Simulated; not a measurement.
Ra12+, 76 electrons, occupied as [Kr] 4d10 4f14 5s2 5p(1/2: 2, 3/2: 3) 5d(3/2: 4, 5/2: 5) (not the ground configuration).

Method: Dirac Kohn-Sham, BLYP, spin-unpolarised, spherical densities, finite nucleus; Fermi nuclear charge, rms radius 5.7211 fm; computed with a radial shooting solver on a logarithmic mesh with Libxc functionals.

Energy parts (hartree):
| part | energy |
|---|---|
| total | -24996.5031 |
| kinetic | 29915.7589 |
| electron-nucleus | -63370.0877 |
| Hartree | 8893.7805 |
| exchange-correlation | -435.9548 |

Orbitals (lengths in bohr, moments of r in powers of bohr; r(max) is where P^2 peaks):
\begin{tabular}{lrrrrr}
orbital & occ. & eigenvalue (hartree) & <r> & <r^2> & r(max) \\ \hline
1s1/2 & 2 & -3825.798 & 0.01457 & 0.0002965 & 0.008784 \\
2s1/2 & 2 & -708.2287 & 0.06046 & 0.004398 & 0.05190 \\
2p1/2 & 2 & -682.7434 & 0.04920 & 0.003055 & 0.03742 \\
2p3/2 & 4 & -569.6954 & 0.05889 & 0.004226 & 0.04585 \\
3s1/2 & 2 & -180.9085 & 0.1572 & 0.02844 & 0.1462 \\
3p1/2 & 2 & -169.2171 & 0.1480 & 0.02564 & 0.1356 \\
3p3/2 & 4 & -143.4801 & 0.1655 & 0.03184 & 0.1525 \\
3d3/2 & 4 & -124.4579 & 0.1431 & 0.02403 & 0.1177 \\
3d5/2 & 6 & -119.1185 & 0.1483 & 0.02569 & 0.1222 \\
4s1/2 & 2 & -49.59298 & 0.3435 & 0.1334 & 0.3264 \\
4p1/2 & 2 & -44.37642 & 0.3426 & 0.1337 & 0.3227 \\
4p3/2 & 4 & -37.81093 & 0.3781 & 0.1624 & 0.3559 \\
4d3/2 & 4 & -29.35870 & 0.3772 & 0.1640 & 0.3447 \\
4d5/2 & 6 & -28.13676 & 0.3880 & 0.1734 & 0.3544 \\
4f5/2 & 6 & -17.06990 & 0.3831 & 0.1728 & 0.3053 \\
4f7/2 & 8 & -16.76468 & 0.3886 & 0.1776 & 0.3096 \\
5s1/2 & 2 & -15.56169 & 0.7223 & 0.5825 & 0.6856 \\
5p1/2 & 2 & -13.58345 & 0.7532 & 0.6357 & 0.7081 \\
5p3/2 & 3 & -12.06258 & 0.8257 & 0.7629 & 0.7772 \\
5d3/2 & 4 & -9.09897 & 0.9182 & 0.9506 & 0.8450 \\
5d5/2 & 5 & -8.86109 & 0.9411 & 0.9981 & 0.8669 \\
\end{tabular}

The highest occupied level is 5d5/2 at -241.12 eV. The electron density at the nucleus is 4.435e+06 e/bohr^3. The density falls to 0.001 e/bohr^3 at r = 2.19 bohr. Summed over all electrons, <r^2> = 19.37 bohr^2, which gives a Langevin (diamagnetic) susceptibility term of -15.3 x 10^-6 cm^3/mol.

Timing: the run behind this took 0.12 s on one thread (processor not recorded).
